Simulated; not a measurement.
`CC[O][SnH3]` and `CC[O][AlH2]` differ in one atom or group.

PBE0-D4/def2-TZVP geometries, multiplicity 1. Each molecule was computed in one conformer, which needn't be the lowest.

Elements past krypton have def2 core potentials.

```
                                      property  `CC[O][SnH3]`
          HOMO–LUMO gap (PBE0/def2-TZVPP) / eV           7.09
         LUMO energy (ωB97M-V/def2-TZVPP) / eV           1.10
             HOMO energy (PBE/def2-TZVPP) / eV          -5.91
           HOMO energy (B3LYP/def2-TZVPP) / eV          -7.22
             LUMO energy (PBE/def2-TZVPP) / eV          -1.13
size of the dipole moment (PBE/def2-TZVPP) / D           1.16
```

Question: What does the change do to each property? (An estimate is asked.)

Answer: The calculation gave: 
| property | `CC[O][AlH2]` | shift |
| --- | --- | --- |
| HOMO–LUMO gap (PBE0/def2-TZVPP) / eV | 7.06 | -0.03 |
| LUMO energy (ωB97M-V/def2-TZVPP) / eV | 0.62 | -0.48 |
| HOMO energy (PBE/def2-TZVPP) / eV | -6.57 | -0.66 |
| HOMO energy (B3LYP/def2-TZVPP) / eV | -7.82 | -0.60 |
| LUMO energy (PBE/def2-TZVPP) / eV | -1.72 | -0.59 |
| size of the dipole moment (PBE/def2-TZVPP) / D | 0.93 | -0.23 |

The zero-point energy changes by -16.1 kJ/mol with -3 modes. Dipoles are sizes alone; their direction can turn.

B3LYP here is the variant with VWN-RPA as its local correlation; programs differ in this.

Positive LUMOs are unbound, so they and the gaps depend on the basis.

Wall times of runs on species here (11 to 12 atoms): PBE0-D4/def2-TZVPP single point (2 runs), 3.9 to 4.1 s each; B97M-V/def2-TZVPP single point (2 runs), 12 to 15 s each; PBE0-D4/def2-TZVP relaxation (2 runs), 25 to 45 s each; PBE0-D4/def2-TZVP vibrational analysis (2 runs), 2.9 to 3.3 min each. They ran on 2 to 4 threads of Arm Neoverse V1 (where recorded). Some hosts were shared with other jobs. The program was a development build.
